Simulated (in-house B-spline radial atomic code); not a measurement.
Orbital energies and mean radii along the 34-electron series, configuration [Ar] 3d10 4s2 4p4. The effective charge is n√(-2ε), a non-relativistic measure. Computed with a B-spline radial code for spherical atoms: non-relativistic Hartree-Fock, average of the configuration, point nuclei.

For ions that NIST doesn't list, the configuration is carried over from the isoelectronic series.

This level leaves out relativity, spin-orbit splitting included, which matters for heavy ions.

```tsv
ion	Z	energy of 3d (Eh)	mean radius of 3d (bohr)	energy of 2p (Eh)	mean radius of 2p (bohr)	energy of 4s (Eh)	mean radius of 4s (bohr)	effective charge of 3d
Rg77+	111	-415.8	0.10985	-1161.72	0.047501	-231.38	0.25665	86.513
Cn78+	112	-425.53	0.10871	-1185.88	0.047055	-236.82	0.25392	87.518
Fl80+	114	-445.3	0.1065	-1234.96	0.046188	-247.9	0.24863	89.529
Mc81+	115	?	?	?	?	?	?	?
Lv82+	116	?	?	?	?	?	?	?
Ts83+	117	-475.8	0.10334	-1310.44	0.044945	-264.99	0.24109	92.544
Og84+	118	-486.19	0.10233	-1336.1	0.044546	-270.81	0.23868	93.549
```

Problem. Fill in the row of Mc81+.

Solution. energy of 3d (Eh): -455.36; mean radius of 3d (bohr): 0.10543; energy of 2p (Eh): -1259.87; mean radius of 2p (bohr): 0.045766; energy of 4s (Eh): -253.53; mean radius of 4s (bohr): 0.24606; effective charge of 3d: 90.534.

Problem. Fill in the row of Lv82+.

Solution. energy of 3d (Eh): -465.52; mean radius of 3d (bohr): 0.10437; energy of 2p (Eh): -1285.03; mean radius of 2p (bohr): 0.045352; energy of 4s (Eh): -259.23; mean radius of 4s (bohr): 0.24355; effective charge of 3d: 91.539.

Problem. How does the screening of 3d change?

Solution. Z less the effective charge goes from 24.49 at Z = 111 to 24.45 at Z = 118.

Cost: 7 timed runs behind this took 0.04 to 0.13 s of wall time each (median 0.06 s), on one thread (processor not recorded).
